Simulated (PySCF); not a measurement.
Isomers of [C6H11N2]+ (charge +1), one GFN2-xTB conformer each. Single-point energies are computed at PBE0/pcSseg-1 (PySCF, gas phase, no added dispersion term), electronic only.

```
            SMILES  GFN2-xTB relative energy (kcal/mol)
   Cc1cn(C)c[n+]1C                                  0.0
CC(C)[n+]1cc[nH]c1                                 10.6
```

Conformers: `[CH3:1][CH:2]([CH3:3])[n+:4]1[cH:5][cH:6][nH:7][cH:8]1` (charge +1) with C1–C2–N4–C5 118°.

Q: What does PBE0/pcSseg-1 give for the same structures?

A: 
```csv
SMILES,PBE0/pcSseg-1 E (Eh),PBE0/pcSseg-1 (kcal/mol),GFN2-xTB (kcal/mol),point group
Cc1cn(C)c[n+]1C,-344.10069,0.0,0.0,Cs
CC(C)[n+]1cc[nH]c1,-344.09545,3.3,10.6,Cs
```

Both levels put the same isomer lowest. As drawn, the higher has an N–H bond, which the lower lacks. Neighbours under 5.0 kcal/mol apart (Cc1cn(C)c[n+]1C and CC(C)[n+]1cc[nH]c1) can change places with a better method, another conformer or zero-point energy.

Q: Which frontier levels and rotational constants go with these structures?

A: 
```
            SMILES  HOMO (eV, PBE0/pcSseg-1)  LUMO (eV)     A, B, C (MHz)
   Cc1cn(C)c[n+]1C                    -11.72      -4.80  3894, 1693, 1207
CC(C)[n+]1cc[nH]c1                    -12.31      -5.15  4368, 1414, 1389
```

Q: As an exercise, what shares would exp(−E/RT) give at 500 K from these electronic energies alone (no entropy, no degeneracies)?

A: RT = 0.994 kcal/mol: Cc1cn(C)c[n+]1C 96.5 %, CC(C)[n+]1cc[nH]c1 3.5 %.

Timing: two timed runs behind this (PBE0/pcSseg-1 NMR shielding; inputs of 19 atoms) needed 28 s of wall time each, on one thread of Arm Neoverse V1. The hosts were shared, so the times are rough.
